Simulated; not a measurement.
`BO[CH2][AlH2]` + `N[SiH2][GeH3]` → `[AlH2][NH][SiH2][GeH3]` + `BOC` at 600 K and 1 bar (ligand exchange at the Al–C bond).

Calculated with an electronic-structure code (gas phase, PBE0-D4/def2-TZVP geometries, no zero-point term in ΔE). CBS: MP2 limit from def2 TZ/QZ plus the TZ coupled-cluster correction, frozen cores. For Ge outer-core shells are correlated without core-valence functions, which leaves a few kJ/mol of doubt a bond. Scalar relativity is left out up to krypton. One conformer a species, not always the lowest.

```tsv
species	CCSD(T)/CBS energy (Eh)	H − E (kJ/mol)	S (J/(mol·K))
`BO[CH2][AlH2]`	-383.63629	230.6	415.8
`N[SiH2][GeH3]`	-2424.12162	234.0	430.6
`[AlH2][NH][SiH2][GeH3]`	-2666.76326	261.2	506.3
`BOC`	-141.04597	205.8	323.1
```

H − E and S are ideal-gas, rigid-rotor, harmonic terms from PBE0-D4/def2-TZVP, for one conformer and one mirror image of each species. 1 Eh = 2625.50 kJ/mol, R = 8.31446 J/(mol·K).

Task: By hand: ΔE, ΔH, ΔS and ΔG.

Result: ΔE = (-2666.76326) + (-141.04597) − (-383.63629) − (-2424.12162) = -0.05132 Eh = -134.7 kJ/mol. Δ(H − E) = 261.2 + 205.8 − 230.6 − 234.0 = 2.4, so ΔH = -132.3 kJ/mol. ΔS = 506.3 + 323.1 − 415.8 − 430.6 = -17.0 J/(mol·K). ΔG = -132.3 − 600 × (-17.0)/1000 = -122.1 kJ/mol.

Task: By hand: the equilibrium constant, and the temperature at which ΔG would vanish if ΔH and ΔS stayed fixed.

Result: log₁₀ K = −ΔG/(RT ln 10) = 10.6. ΔG = 0 at ΔH/ΔS = 7782 K, far beyond where these terms or the molecules hold.

ΔH outweighs TΔS. A doubt of 5 kJ/mol in ΔE shifts log₁₀ K by 0.4 here. Other conformers and mirror images would add mixing entropy, several J/(mol·K) or more a flexible species. Modes under 60 cm⁻¹, often nearly free rotors, make the harmonic entropy too high. These are equilibria of isolated gas molecules and say nothing of rates. Largest T1 diagnostic: 0.014 (customary marks: 0.02 for closed shells, 0.045 for open ones).

Wall times of runs on species here (8 to 12 atoms): PBE0-D4/def2-TZVP relaxation (4 runs), 6 to 45 s each; PBE0-D4/def2-TZVP vibrational analysis (4 runs), 28 s to 3.2 min each. They ran on 2 to 4 threads of various Arm Neoverse and Intel Xeon processors (where recorded). Some hosts were shared, and the program was a development build.
